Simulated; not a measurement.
Cr4+, configuration [Ar] 3d2 (the NIST ground configuration). Method: scalar-relativistic Kohn-Sham, r2SCAN, spin-polarised, spherical densities, finite nucleus; open shells are filled with parallel spins first; meta-GGA in the generalised Kohn-Sham scheme; Fermi nuclear charge, rms radius 3.6452 fm; computed with a radial shooting solver on a logarithmic mesh with Libxc functionals.

Unscreened Slater integrals over Kohn-Sham orbitals (hartree). They are taken over the spin-up orbitals. Empty in this configuration: 4s.

integral      value
F0(3d,3d)   0.90163
F2(3d,3d)   0.43386
F4(3d,3d)   0.27348
F0(3d,3p)   0.93830
F2(3d,3p)   0.45652
G1(3d,3p)   0.56315
G3(3d,3p)   0.34649
F0(3d,3s)   0.95821
G2(3d,3s)   0.43392
F0(3d,2p)    1.2234
F2(3d,2p)   0.23874
G1(3d,2p)   0.17562
G3(3d,2p)  0.099548
F0(3d,4s)   0.50037
G2(3d,4s)  0.060107
F0(3p,3p)   0.98497
F2(3p,3p)   0.49804
F0(3p,3s)    1.0061
G1(3p,3s)   0.67093
F0(3p,2p)    1.3315
F2(3p,2p)   0.26641
G0(3p,2p)   0.10481
G2(3p,2p)   0.10923
F0(3p,4s)   0.50754
G1(3p,4s)  0.042925
F0(3s,3s)    1.0292
F0(3s,2p)    1.3645
G1(3s,2p)   0.11315
F0(3s,4s)   0.51047
G0(3s,4s)  0.031121
F0(2p,2p)    3.5172
F2(2p,2p)    1.6535
F0(2p,4s)   0.56210
G1(2p,4s)  0.018130
F0(4s,4s)   0.40334

Derived for the open shells (J is the average intra-shell exchange parameter used in DFT+U). 3d: Racah B = F2/49 - 5 F4/441 = 0.005754 hartree, C = 35 F4/441 = 0.02170 hartree, C/B = 3.77, F4/F2 = 0.630, J = (F2 + F4)/14 = 0.05052 hartree.

Run time: the calculation behind this took 0.12 s (wall time) on one thread (processor not recorded).
